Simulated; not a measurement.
Program: an electronic-structure code. Geometries: PBE0-D4/def2-TZVP. ΔE: electronic, gas phase. CCSD(T)/CBS is the MP2 limit (def2-TZVPP, def2-QZVPP) plus CCSD(T) − MP2 in def2-TZVPP, frozen cores. Double bonds are as drawn, so ΔE can hold a change between cis and trans. Functionals use def2-TZVPP. B3LYP here is the variant with VWN-RPA as its local correlation; programs differ in this. For Ga outer-core shells are correlated without core-valence functions, which leaves a few kJ/mol of doubt a bond. Scalar relativity is left out up to krypton. One conformer a species, not always the lowest. Close contacts that the SMILES don't draw, and that count in the energies: Ga···N 2.54 Å in `C[CH](N)[GaH2]`.

Consider the formal exchange of groups at a Ga–C bond: `C[CH](N)[GaH2]` + `C/C=N/C` → `C/N=[C](\C)[GaH2]` + `CCN`.

Is it downhill or uphill in electronic energy at CCSD(T)/CBS, and by how much? (Best estimate.)

The program gave: Nearly level: ΔE = +2.8 kJ/mol.

What do these levels give: r2SCAN-D4, PBE0-D4, ωB97M-V, B2PLYP, B3LYP, HF/def2-TZVPP, MP2/def2-TZVPP, CCSD(T)/def2-TZVPP, MP2/def2-QZVPP, SCS-MP2/def2-QZVPP, HF/CBS(def2), MP2/CBS(def2)? (An estimate is asked.)

The calculation gave: r2SCAN-D4 8.0, PBE0-D4 3.3, ωB97M-V 0.5, B2PLYP 1.9, B3LYP 2.6, HF/def2-TZVPP -12.9, MP2/def2-TZVPP 1.5, CCSD(T)/def2-TZVPP 0.0, MP2/def2-QZVPP 3.1, SCS-MP2/def2-QZVPP -0.7, HF/CBS(def2) -12.9, MP2/CBS(def2) 4.2 kJ/mol.

Largest T1 diagnostic among the species: 0.014.

In def2-TZVPP, CCSD(T) changes the Hartree–Fock value by +13.0 kJ/mol (the triples alone add +1.9 kJ/mol) and MP2 changes it by +14.4 kJ/mol. From PBE to PBE0 (25 % exact exchange), in def2-TZVPP and without D4, ΔE moves by −6.1 kJ/mol.

Wall times of runs on species here (10 to 13 atoms): PBE0-D4/def2-TZVPP single point (4 runs), 1.2 to 7 s each on 2 threads, plus one NVIDIA H100 GPU for one of the runs; PBE0-D4/def2-TZVP vibrational analysis (3 runs), 47 s to 2.5 min each on 2 threads, plus one NVIDIA H100 GPU for one of the runs. They ran on AMD EPYC 7R13 or Arm Neoverse V1 (where recorded). Some hosts and some GPUs were shared, so the times are rough. The program was a development build.
